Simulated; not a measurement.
Exchange-correlation energy per electron (eV) across the periodic table, ions of charge +2 in their NIST ground configurations, period by period with the f blocks last; some elements are not shown. All-electron calculation, Dirac Kohn-Sham, PBE, spin-unpolarised, spherical densities, finite nucleus; open shells fill j = l - 1/2 first; Fermi nuclear charge, rms radius of each element as measured or else 0.836 A^(1/3) + 0.57 fm. Program: a radial shooting solver on a logarithmic mesh with Libxc functionals.

Be -30.95  B -29.04  C -29.68  N -31.09  O -33.04  F -35.32  Ne -37.85
Mg -43.42  Al -44.48  Si -45.68  P -46.87  S -48.16  Cl -49.51  Ar -50.93
K -52.41  Ca -53.94  Sc -55.24  Ti -56.62  V -58.05  Cr -59.52  Mn -61.03  Fe -62.59  Co -64.18  Ni -65.80  Cu -67.45  Zn -69.14  Ga -70.45  Ge -71.74  As -72.98  Se -74.21  Br -75.45  Kr -76.69
Rb -77.94  Sr -79.20  Zr -81.46  Nb -82.63  Mo -83.82  Tc -85.02  Ru -86.23  Rh -87.46  Pd -88.71  Ag -89.97  Cd -91.25  In -92.33  Sn -93.42  Sb -94.46  Te -95.51  I -96.56  Xe -97.61
Cs -98.67  Ba -99.73  Lu -119.0  Hf -120.2  Ta -121.5  W -122.7  Re -123.9  Os -125.2  Ir -126.4  Pt -127.7  Au -128.9  Hg -130.2  Tl -131.4  Pb -132.6  Bi -133.7  Po -134.9  At -136.1  Rn -137.2
Fr -138.4  Ra -139.6  Lr -160.0  Rf -161.4  Db -162.9  Sg -164.4  Bh -165.9  Hs -167.4
La -100.7  Ce -102.1  Pr -103.3  Nd -104.5  Pm -105.8  Sm -107.1  Eu -108.4  Gd -109.5  Tb -111.0  Dy -112.3  Ho -113.7  Er -115.0  Tm -116.4  Yb -117.8
Ac -140.7  Th -142.0  Pa -143.3  U -144.6  Np -145.9  Pu -147.3  Am -148.6  Cm -150.0  Bk -151.4  Cf -152.8  Es -154.2  Fm -155.7  Md -157.1  No -158.6

Cost: 103 timed runs behind this needed 0.03 to 3.4 s of wall time each (median 0.15 s), on one thread (processor not recorded).
